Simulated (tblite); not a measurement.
Parent: `[CH2:1]=[CH:2][C@:3]([CH3:4])([NH2:5])[CH2:6][SiH3:7]` with C1–C2–C3–C4 118°, C2–C3–N5–H -49° and 71°, C2–C3–C6–Si7 156°, C5H13NSi.

The geometries are computed with GFN2-xTB (gas phase). One conformer each, not checked by frequencies here.

```csv
coordinate of the parent,value
C1=C2,1.320 Å
C2–C3,1.511 Å
C3–C4,1.531 Å
C3–N5,1.459 Å
C3–C6,1.533 Å
C6–Si7,1.905 Å
C1–C2–C3,126.3°
C2–C3–C4,108.3°
C2–C3–N5,114.8°
C2–C3–C6,109.8°
C4–C3–N5,108.1°
C4–C3–C6,110.6°
N5–C3–C6,105.3°
C3–C6–Si7,108.6°
```

Q: How does the shared frame change in `[CH2:1]=[CH:2][SiH2:3][CH2:4][C@@:5]([CH3:6])([NH2:7])[CH:8]=[CH2:9]` with C1–C2–Si3–C4 11°, C2–Si3–C4–C5 167°, Si3–C4–C5–C6 50°, C4–C5–N7–H 179° and 60°, C4–C5–C8–C9 -114°, C7H15NSi? Atoms pair as C1 = C9, C2 = C8, C3 = C5, C4 = C6, N5 = N7, C6 = C4, Si7 = Si3 (parent first).

A: 
```csv
parent,relative,value in the relative,change
C1=C2,C9=C8,1.320 Å,0.000
C2–C3,C8–C5,1.513 Å,+0.002
C3–C4,C5–C6,1.532 Å,+0.001
C3–N5,C5–N7,1.460 Å,+0.001
C3–C6,C5–C4,1.538 Å,+0.005
C6–Si7,C4–Si3,1.902 Å,-0.003
C1–C2–C3,C9–C8–C5,126.0°,-0.3
C2–C3–C4,C8–C5–C6,108.7°,+0.4
C2–C3–N5,C8–C5–N7,114.3°,-0.5
C2–C3–C6,C8–C5–C4,109.0°,-0.8
C4–C3–N5,C6–C5–N7,106.9°,-1.2
C4–C3–C6,C6–C5–C4,111.3°,+0.7
N5–C3–C6,N7–C5–C4,106.6°,+1.3
C3–C6–Si7,C5–C4–Si3,118.0°,+9.4
```

Of the parent's bonds, C3–C6 changes most (+0.005 Å). Bonds of the relative outside the shared frame: C1=C2 1.323, C2–Si3 1.885 Å. Point group C1 → C1.

Q: How does the shared frame change in `[CH2:1]=[CH:2][C@:3]([CH3:4])([NH2:5])[CH2:6][SiH2:7][CH:8]([F:9])[F:10]` with C1–C2–C3–C4 -93°, C2–C3–N5–H 83° and -38°, C2–C3–C6–Si7 146°, C3–C6–Si7–C8 164°, C6–Si7–C8–F9 -61°, C6H13F2NSi? Atoms pair as C1 = C1, C2 = C2, C3 = C3, C4 = C4, N5 = N5, C6 = C6, Si7 = Si7 (parent first).

A: 
| parent | relative | value in the relative | change |
| --- | --- | --- | --- |
| C1=C2 | C1=C2 | 1.319 Å | -0.001 |
| C2–C3 | C2–C3 | 1.508 Å | -0.003 |
| C3–C4 | C3–C4 | 1.530 Å | -0.001 |
| C3–N5 | C3–N5 | 1.472 Å | +0.013 |
| C3–C6 | C3–C6 | 1.528 Å | -0.005 |
| C6–Si7 | C6–Si7 | 1.901 Å | -0.004 |
| C1–C2–C3 | C1–C2–C3 | 125.4° | -0.9 |
| C2–C3–C4 | C2–C3–C4 | 108.6° | +0.3 |
| C2–C3–N5 | C2–C3–N5 | 111.7° | -3.1 |
| C2–C3–C6 | C2–C3–C6 | 114.8° | +5.0 |
| C4–C3–N5 | C4–C3–N5 | 108.3° | +0.2 |
| C4–C3–C6 | C4–C3–C6 | 110.4° | -0.2 |
| N5–C3–C6 | N5–C3–C6 | 102.8° | -2.5 |
| C3–C6–Si7 | C3–C6–Si7 | 102.3° | -6.3 |

Of the parent's bonds, C3–N5 changes most (+0.013 Å). Bonds of the relative outside the shared frame: Si7–C8 1.952, C8–F9 1.368, C8–F10 1.366 Å. Point group C1 → C1.

Q: How does the shared frame change in `[CH2:1]=[CH:2][C@:3]([CH3:4])([NH2:5])[CH2:6][SiH2:7][CH2:8][C:9]#[N:10]` with C1–C2–C3–C4 128°, C2–C3–N5–H 62° and 180°, C2–C3–C6–Si7 57°, C3–C6–Si7–C8 58°, C6–Si7–C8–C9 -173°, C7H14N2Si? Atoms pair as C1 = C1, C2 = C2, C3 = C3, C4 = C4, N5 = N5, C6 = C6, Si7 = Si7 (parent first).

A: 
| parent | relative | value in the relative | change |
| --- | --- | --- | --- |
| C1=C2 | C1=C2 | 1.319 Å | -0.001 |
| C2–C3 | C2–C3 | 1.506 Å | -0.005 |
| C3–C4 | C3–C4 | 1.542 Å | +0.011 |
| C3–N5 | C3–N5 | 1.459 Å | 0.000 |
| C3–C6 | C3–C6 | 1.536 Å | +0.003 |
| C6–Si7 | C6–Si7 | 1.905 Å | 0.000 |
| C1–C2–C3 | C1–C2–C3 | 125.9° | -0.4 |
| C2–C3–C4 | C2–C3–C4 | 108.3° | 0.0 |
| C2–C3–N5 | C2–C3–N5 | 110.3° | -4.5 |
| C2–C3–C6 | C2–C3–C6 | 109.0° | -0.8 |
| C4–C3–N5 | C4–C3–N5 | 111.6° | +3.5 |
| C4–C3–C6 | C4–C3–C6 | 109.7° | -0.9 |
| N5–C3–C6 | N5–C3–C6 | 108.0° | +2.7 |
| C3–C6–Si7 | C3–C6–Si7 | 115.2° | +6.6 |

Of the parent's bonds, C3–C4 changes most (+0.011 Å). Bonds of the relative outside the shared frame: Si7–C8 1.916, C8–C9 1.425, C9≡N10 1.145 Å. Point group C1 → C1.

Run times: 4 timed runs behind this (GFN2-xTB geometry optimisation; inputs of 20 to 24 atoms) needed 1.4 to 1.9 s of wall time each, on one thread of Arm Neoverse V1. The hosts were shared with other jobs, which can slow a run.
